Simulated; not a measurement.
A geometry optimisation of CH4CdO2 with PBE0-D4/def2-SVP

The starting geometry of this gas-phase triplet was optimised with GFN2-xTB as a singlet.

```xyz
8

C     0.4605    1.7258    0.0702
Cd   -0.5741   -1.1103   -0.1002
O     0.2585    0.4880    0.6949
O    -0.7877   -2.7932    0.8248
H    -0.4829    2.2112   -0.2172
H     1.1131    1.6520   -0.8112
H     0.9588    2.3646    0.8089
H    -1.2181   -3.4984    0.3337
```

Problem. Where would you expect an optimisation with PBE0-D4/def2-SVP to take it?

Solution. It rearranges, giving a structure given below by its coordinates. Distances that change by over a tenth: Cd2–O4 (1.93 → 2.41 Å). Contacts that open: C1–H6 (1.10 → 1.94 Å). Contacts that close: O4–H6 (5.10 → 1.00 Å).

The energy falls by 1.97 eV over 52 steps:

```json
{"step": "1", "E − E(last) (eV)": "1.965"}
{"step": "7", "E − E(last) (eV)": "0.958"}
{"step": "12", "E − E(last) (eV)": "0.955"}
{"step": "18", "E − E(last) (eV)": "0.941"}
{"step": "24", "E − E(last) (eV)": "0.919"}
{"step": "29", "E − E(last) (eV)": "0.854"}
{"step": "35", "E − E(last) (eV)": "0.626"}
{"step": "41", "E − E(last) (eV)": "0.295"}
{"step": "46", "E − E(last) (eV)": "0.015"}
{"step": "52", "E − E(last) (eV)": "0.000"}
```

Final geometry (Å):

```xyz
8

C     0.2182    1.2982    0.3158
Cd   -2.0543   -0.5864   -0.1892
O    -1.0707    1.1482    0.5548
O     0.0992   -1.5151    0.3795
H     0.5918    1.2826   -0.7282
H     0.4948   -0.6104    0.5256
H     0.7637    1.9805    0.9912
H     0.6855   -1.9577   -0.2453
```

Frequencies at the end are all real (lowest 113 cm⁻¹). Open shells are spin-unrestricted. The triplet needn't be the ground state. Atoms past krypton carry core potentials, without spin–orbit terms. Run with an electronic-structure code, 4.3 min on 2 threads of Arm Neoverse V2, on a shared host.
